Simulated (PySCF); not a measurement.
**Reproducing measurements on CBr2F2**

**What was measured.**

From NIST CCCBDB Release 22 (SRD 101), experimental dipoles, for the gas: dipole moment (dielectric constant against temperature) 0.66 D.

From Wang, Chong, Molecules 2025, 30, 2887 (The role of exchange energy in modeling core-electron binding energies of strongly polar bonds), for the gas: C 1s binding energy of C2 297.87 eV.

How close the calculation comes is told at the end.

Species: CBr₂F₂.
SMILES with atom numbers: `[F:1][C:2]([F:3])([Br:4])[Br:5]`

Geometry (PBE0-D3(BJ)/def2-TZVP, Å), atoms numbered from 1 in this order:
```
atom  x, y, z in Å
F1     0.3882    1.2896   -0.3775
C2     0.0784    0.0752    0.0500
F3     0.6909   -0.1233    1.2064
Br4   -1.8336   -0.0390    0.3149
Br5    0.7026   -1.2295   -1.2338
```

Runs made with PySCF (gas phase, on this PBE0-D3(BJ)/def2-TZVP geometry; non-relativistic but for the core-level run):

```json
{"level": "PBE0-D3(BJ)/def2-TZVP, grid level 2", "job": "geometry optimisation from a GFN2-xTB start shaken at random", "basis functions": "189", "wall time": "98 s"}
{"level": "B97-2/pcSseg-2", "job": "shieldings", "basis functions": "234", "wall time": "24 s"}
{"level": "KT3/pcSseg-2", "job": "shieldings", "basis functions": "234", "wall time": "31 s"}
{"level": "PBE0/pcSseg-2", "job": "shieldings, charges and field gradients, density and orbital grids written", "basis functions": "234", "wall time": "30 s"}
{"level": "wB97X-D/pcSseg-2", "job": "shieldings", "basis functions": "234", "wall time": "33 s"}
{"level": "CAM-B3LYP/aug-cc-pVTZ", "job": "10 singlets by full TDDFT, 4 Tamm–Dancoff triplets, polarisability", "basis functions": "256", "wall time": "47 s"}
{"level": "PBE0/aug-cc-pVTZ", "job": "10 singlets by full TDDFT, 4 Tamm–Dancoff triplets, polarisability, dynamic polarisability, density and orbital grids written", "basis functions": "256", "wall time": "52 s"}
{"level": "wB97X-D/aug-cc-pVTZ", "job": "10 singlets by full TDDFT, 4 Tamm–Dancoff triplets, polarisability, ΔSCF ions", "basis functions": "256", "wall time": "2.6 min"}
{"level": "delta-SCF UKS SCAN, pcX-3 on the ionised atom, pcseg-2 elsewhere, spin-free X2C", "job": "ΔSCF core ionisation, 2 holes", "basis functions": "230", "wall time": "16 s"}
```

Hardware: one thread of an Arm Neoverse V1, shared host.

**Comparison with experiment**

**Dipole moment.** Measured: 0.66 D (NIST CCCBDB Release 22 (SRD 101), experimental dipoles).

| level | computed (D) | computed − measured (D) | % (from the printed values) |
| --- | --- | --- | --- |
| PBE0-D3(BJ)/def2-TZVP | 0.41 | -0.25 | -38 |
| B97-2/pcSseg-2 | 0.45 | -0.21 | -32 |
| KT3/pcSseg-2 | 0.40 | -0.26 | -39 |
| PBE0/pcSseg-2 | 0.47 | -0.19 | -29 |
| wB97X-D/pcSseg-2 | 0.50 | -0.16 | -24 |
| CAM-B3LYP/aug-cc-pVTZ | 0.56 | -0.10 | -15 |
| PBE0/aug-cc-pVTZ | 0.45 | -0.21 | -32 |
| wB97X-D/aug-cc-pVTZ | 0.47 | -0.19 | -29 |

Closest is CAM-B3LYP/aug-cc-pVTZ (-0.10 D), furthest KT3/pcSseg-2 (-0.26 D); one molecule doesn't rank methods. All 8 levels lie below the measurement. The computed dipoles belong to one fixed geometry; measured ones are averaged over vibrations unless marked μe. Magnitudes are compared, not signs.

**Core binding energies.** Delta-SCF UKS SCAN, pcX-3 on the ionised atom, pcseg-2 elsewhere, spin-free X2C in PySCF.

| level and atom | computed (eV) | measured (eV) | computed − measured (eV) |
| --- | --- | --- | --- |
| C 1s, C2 | 297.92 | 297.87 | +0.05 |

Sources, in the order of the opening: Wang, Chong, Molecules 2025, 30, 2887 (The role of exchange energy in modeling core-electron binding energies of strongly polar bonds). The computed values are vertical, without vibrational structure; measured positions hang on the energy calibration. 

The geometry is computed, not the measured one. Where a level misses, the cause wasn't examined.
